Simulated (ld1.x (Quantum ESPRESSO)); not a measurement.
Pseudopotential generation for copper (Cu): ultrasoft, PBE, scalar-relativistic.

ld1.x (Quantum ESPRESSO) 7.5 was run on this input:

```
&input
   title='Cu', zed=29., rel=1, dft='PBE', iswitch=3,
   config='[Ar] 3d10 4s1 4p0',
   nld=3, rlderiv=3.75, eminld=-2.0, emaxld=5.0, deld=0.02
 /
 &inputp
   pseudotype=3, tm=.true., lloc=-2, rcloc=3.15,
   nlcc=.true., rcore=0.70,
   which_augfun='PSQ', rmatch_augfun=0.75,
   file_pseudopw='Cu.UPF', file_wfcaegen='ae.wfc', file_wfcncgen='nc.wfc', file_beta='beta', file_chi='chi', file_wfcusgen='us.wfc'
 /
6
4S  1  0   1.00   0.00  2.25  2.40  0.0
4S  1  0   0.00   0.50  2.25  2.40  0.0
4P  2  1   0.00   0.00  3.05  3.45  0.0
4P  2  1   0.00   4.85  3.05  3.45  0.0
3D  3  2  10.00   0.00  0.80  1.00  0.0
3D  3  2   0.00   0.45  0.80  1.00  0.0
 &test
   configts(1)='3d10 4s1 4p0'
 /
```

Command:

```bash
ld1.x < Cu.in > Cu.out
```

Resulting log (shortened: banner, matrices, multipoles, cross overlaps and the repeated all-electron block are left out):

```
Program LD1 v.7.5
     --------------------------- All-electron run ----------------------------

     Cu
     scalar relativistic calculation

     atomic number is 29.00
     dft =PBE   lsd =0 sic =0 latt =0  beta=0.20 tr2=1.0E-14
     Exchange-correlation= PBE
                           (   1   4   3   4   0   0   0)
     mesh =1199 r(mesh) = 100.25372 a.u. xmin = -7.00 dx = 0.01250
     1 Ry =  13.60569312 eV, c = 137.03599908

     n l     nl                  e(Ry)          e(Ha)          e(eV)
     1 0     1S 1( 2.00)      -650.5489      -325.2745     -8851.1694
     2 0     2S 1( 2.00)       -78.0904       -39.0452     -1062.4738
     2 1     2P 1( 6.00)       -67.3965       -33.6983      -916.9763
     3 0     3S 1( 2.00)        -8.4305        -4.2153      -114.7030
     3 1     3P 1( 6.00)        -5.3024        -2.6512       -72.1430
     3 2     3D 1(10.00)        -0.3703        -0.1851        -5.0378
     4 0     4S 1( 1.00)        -0.3388        -0.1694        -4.6093
     4 1     4P 1( 0.00)        -0.0512        -0.0256        -0.6967

     final scf error:  5.2E-15 reached in  32 iterations

     Etot =   -3309.701531 Ry,   -1654.850765 Ha,  -45030.783357 eV

     Ekin =    3358.932341 Ry,    1679.466170 Ha,   45700.602648 eV
     Encl =   -7969.314771 Ry,   -3984.657386 Ha, -108428.051175 eV
     Eh   =    1435.751702 Ry,     717.875851 Ha,   19534.397054 eV
     Exc  =    -135.070802 Ry,     -67.535401 Ha,   -1837.731883 eV

     normalization and overlap integrals

     s(1S/1S) =  1.000000  <r> =   0.0521  <r2> =    0.0037  r(max) =   0.0341
     s(2S/2S) =  1.000000  <r> =   0.2352  <r2> =    0.0653  r(max) =   0.1960
     s(2P/2P) =  1.000000  <r> =   0.2064  <r2> =    0.0523  r(max) =   0.1585
     s(3S/3S) =  1.000000  <r> =   0.7119  <r2> =    0.5863  r(max) =   0.6112
     s(3P/3P) =  1.000000  <r> =   0.7494  <r2> =    0.6650  r(max) =   0.6189
     s(3D/3D) =  1.000000  <r> =   1.0474  <r2> =    1.5756  r(max) =   0.6036
     s(4S/4S) =  1.000000  <r> =   2.9362  <r2> =   10.2155  r(max) =   2.2710
     s(4P/4P) =  1.000000  <r> =   5.1791  <r2> =   33.4210  r(max) =   3.6517

     ------------------------ End of All-electron run ------------------------

     --------------------- Generating US pseudopotential ---------------------

      Generating local potential from pseudized AE potential:
      Matching radius rcloc =   3.1500
      Enforcing V''(0)=0 (lloc=-2)

      Local pseudo, rcloc= 3.183 Estimated cut-off energy=     3.05 Ry

      Computing core charge for nlcc:

       r > 0.70 : true rho core
       r < 0.70 : rho core = a sin(br)/r    a=  22.92  b=   3.26

      Integrated core pseudo-charge :   8.87
      Wfc-us  4S rcutus= 2.417  Estimated cut-off energy=     7.72 Ry
      Wfc-us  4S rcutus= 2.417  Estimated cut-off energy=     9.52 Ry
      Wfc-us  4P rcutus= 3.430  Estimated cut-off energy=     6.32 Ry
      Wfc-us  4P rcutus= 3.430  Estimated cut-off energy=    10.08 Ry
      Wfc-us  3D rcutus= 1.008  Estimated cut-off energy=   112.42 Ry
      Wfc-us  3D rcutus= 1.008  Estimated cut-off energy=   116.37 Ry

     Q pseudized with Bessel functions
     Expected ecutrho=     713.2505 due to l1=  2   l2=  2

     ------------------- End of pseudopotential generation -------------------

     Computing logarithmic derivative in   3.76773
     Computing logarithmic derivative in   3.76773
     Computing the partial wave expansion
     R is outside the sphere for l=    0 j= 0.00
     R is outside the sphere for l=    0 j= 0.00
     R is outside the sphere for l=    1 j= 0.00
     R is outside the sphere for l=    1 j= 0.00
     R is outside the sphere for l=    2 j= 0.00
     R is outside the sphere for l=    2 j= 0.00

     ---------------------- Testing the pseudopotential ----------------------

     Cu
     scalar relativistic calculation

     atomic number is 29.00   valence charge is 11.00
     dft =PBE   lsd =0 sic =0 latt =0  beta=0.20 tr2=1.0E-14
     mesh =1199 r(mesh) = 100.25372 xmin = -7.00 dx = 0.01250

     n l     nl             e AE (Ry)        e PS (Ry)    De AE-PS (Ry)
     3 2     3D   1(10.00)       -0.37027       -0.37027        0.00000
     1 0     4S   1( 1.00)       -0.33878       -0.33878        0.00000
     2 1     4P   1( 0.00)       -0.05121       -0.05121       -0.00000

     eps = 4.1E-15  iter =  6

     Etot =   -3309.701531 Ry,   -1654.850765 Ha,  -45030.783357 eV
     Etotps =  -119.715934 Ry,     -59.857967 Ha,   -1628.818266 eV

     Ekin =      88.103773 Ry,      44.051886 Ha,    1198.712898 eV
     Encl =    -185.197859 Ry,     -92.598929 Ha,   -2519.745234 eV
     Ehrt =     100.184642 Ry,      50.092321 Ha,    1363.081497 eV
     Ecxc =     -41.001037 Ry,     -20.500519 Ha,    -557.847528 eV
     (Ecc =     -17.854392 Ry,      -8.927196 Ha,    -242.921373 eV)
     Epseu=     -81.805454 Ry,     -40.902727 Ha,   -1113.019899 eV

     ---------------------- End of pseudopotential test ----------------------
```

The ghost test of this file was not conclusive. Its overlap operator is not positive definite in a basis up to 400 Ry (lowest eigenvalue p -3.05), so the file is unfit for use: the generalised eigenproblem breaks down once the basis is large enough, and its test numbers describe a broken file.

Generation and configuration tests took about 3.9 s on one core of a shared server CPU.

Transferability test of the new file with ld1.x, input:

```
&input
   title='Cu', zed=29., rel=1, dft='PBE', iswitch=2,
   config='[Ar] 3d10 4s1 4p0'
 /
 &test
   file_pseudo='Cu.UPF', nconf=8,
   configts(1)='3d10 4s1 4p0',
   configts(2)='3d10 4s0 4p0',
   configts(3)='3d9 4s0 4p0',
   configts(4)='3d8 4s0 4p0',
   configts(5)='3d10 4s0.5 4p0',
   configts(6)='3d9 4s1 4p0',
   configts(7)='3d10 4s0 4p1',
   configts(8)='3d9 4s1 4p1'
 /
```

```bash
ld1.x < Cu.test.in > Cu.test.out
```

Pseudopotential blocks of its output, shortened (energy terms left out; the distinct warnings before each block abridged to one line each):

```
     ---------------------- Testing the pseudopotential ----------------------

     n l     nl             e AE (Ry)        e PS (Ry)    De AE-PS (Ry)
     3 2     3D   1(10.00)       -0.37027       -0.37027        0.00000
     1 0     4S   1( 1.00)       -0.33878       -0.33878        0.00000
     2 1     4P   1( 0.00)       -0.05121       -0.05121       -0.00000

     eps = 5.3E-15  iter =  6

     Etot =   -3309.701531 Ry,   -1654.850765 Ha,  -45030.783357 eV
     Etotps =  -119.715934 Ry,     -59.857967 Ha,   -1628.818263 eV

     ---------------------- End of pseudopotential test ----------------------

          Warning: n=3, l=2 expected 0 nodes, found 1
     ---------------------- Testing the pseudopotential ----------------------

     n l     nl             e AE (Ry)        e PS (Ry)    De AE-PS (Ry)
     3 2     3D   1(10.00)       -1.00387       -1.00165       -0.00222
     1 0     4S   1( 0.00)       -0.87409       -0.87965        0.00557  !
     2 1     4P   1( 0.00)       -0.48142       -0.47283       -0.00858  !

     eps = 1.2E-15  iter = 10

     Etot =   -3309.102669 Ry,   -1654.551334 Ha,  -45022.635421 eV
     Etotps =  -119.114976 Ry,     -59.557488 Ha,   -1620.641807 eV
     dEtot_ae =       0.598862 Ry
     dEtot_ps =       0.600958 Ry,   Delta E=      -0.002096 Ry

     ---------------------- End of pseudopotential test ----------------------

          ---------------------- Testing the pseudopotential ----------------------

     n l     nl             e AE (Ry)        e PS (Ry)    De AE-PS (Ry)
     3 2     3D   1( 9.00)       -2.17762       -2.19268        0.01506  !
     1 0     4S   1( 0.00)       -1.64243       -1.64945        0.00702  !
     2 1     4P   1( 0.00)       -1.12816       -1.04241       -0.08574  !

     eps = 1.1E-15  iter =  7

     Etot =   -3307.534761 Ry,   -1653.767381 Ha,  -45001.302955 eV
     Etotps =  -117.543389 Ry,     -58.771695 Ha,   -1599.259280 eV
     dEtot_ae =       2.166770 Ry
     dEtot_ps =       2.172545 Ry,   Delta E=      -0.005776 Ry

     ---------------------- End of pseudopotential test ----------------------

          Warning: n=2, l=1 expected 0 nodes, found 2
     ---------------------- Testing the pseudopotential ----------------------

     n l     nl             e AE (Ry)        e PS (Ry)    De AE-PS (Ry)
     3 2     3D   1( 8.00)       -3.59499       -3.67109        0.07610  !
     1 0     4S   1( 0.00)       -2.53770       -2.57168        0.03398  !
     2 1     4P   1( 0.00)       -1.91536       -1.61746       -0.29790  !

     eps = 3.8E-16  iter =  7

     Etot =   -3304.666857 Ry,   -1652.333428 Ha,  -44962.283127 eV
     Etotps =  -114.633958 Ry,     -57.316979 Ha,   -1559.674460 eV
     dEtot_ae =       5.034674 Ry
     dEtot_ps =       5.081976 Ry,   Delta E=      -0.047302 Ry

     ---------------------- End of pseudopotential test ----------------------

          ---------------------- Testing the pseudopotential ----------------------

     n l     nl             e AE (Ry)        e PS (Ry)    De AE-PS (Ry)
     3 2     3D   1(10.00)       -0.67108       -0.66982       -0.00126
     1 0     4S   1( 0.50)       -0.59517       -0.59682        0.00165
     2 1     4P   1( 0.00)       -0.25132       -0.24948       -0.00184

     eps = 7.9E-15  iter =  7

     Etot =   -3309.469123 Ry,   -1654.734561 Ha,  -45027.621283 eV
     Etotps =  -119.483155 Ry,     -59.741577 Ha,   -1625.651137 eV
     dEtot_ae =       0.232408 Ry
     dEtot_ps =       0.232779 Ry,   Delta E=      -0.000371 Ry

     ---------------------- End of pseudopotential test ----------------------
```

The test run then stopped with an error in chargeps: “negative rho”.
